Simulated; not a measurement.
Coupled-cluster diagnostics for the cluster TaSi3⁻ (the lowest singlet isomer of a short search).

Geometry of the singlet (PBE-D4/def2-SVPD):

Cartesian coordinates in Å:
```
Ta -0.707 -1.613 -0.399
Si -0.132 -0.055 1.392
Si -0.278 1.717 -0.152
Si 1.117 -0.050 -0.840
```

In the def2 sets Ta takes a core potential; there is no spin–orbit coupling. Correlated methods freeze 15 core orbitals; core or outer-core shells of Ta are correlated, in sets that lack core-valence functions. At PBE0-D4/def2-TZVPD a triplet of charge -1 lies 1.17 eV below the restricted singlet, each at its own geometry. The structure comes from a short search, and lower isomers may exist.

Q: Estimate the CCSD(T) correlation energy, the shares of MP2 and (T), T1 and the reference's ⟨S²⟩ for: charge -1, singlet, own geometry in def2-TZVPPD; and the rough time on 4 threads of Arm Neoverse V2 on a shared host.

A: 
```csv
state,basis,correlation (eV),MP2 share (%),(T) share (%),T1,⟨S²⟩ (pure),wall time,remarks
"charge -1, singlet, own geometry",def2-TZVPPD,-22.501,93.7,9.0,0.067,0.00 (0.00),90 s,"large T1, restricted SCF unstable"
```
Customary marks for T1 are 0.02 (closed shells), 0.045 (open shells) and about 0.05 (3d metals). T1 exceeds 0.02 in 1 of 1 rows and 0.045 in 1; the higher it lies, the less the single-reference result can be trusted.
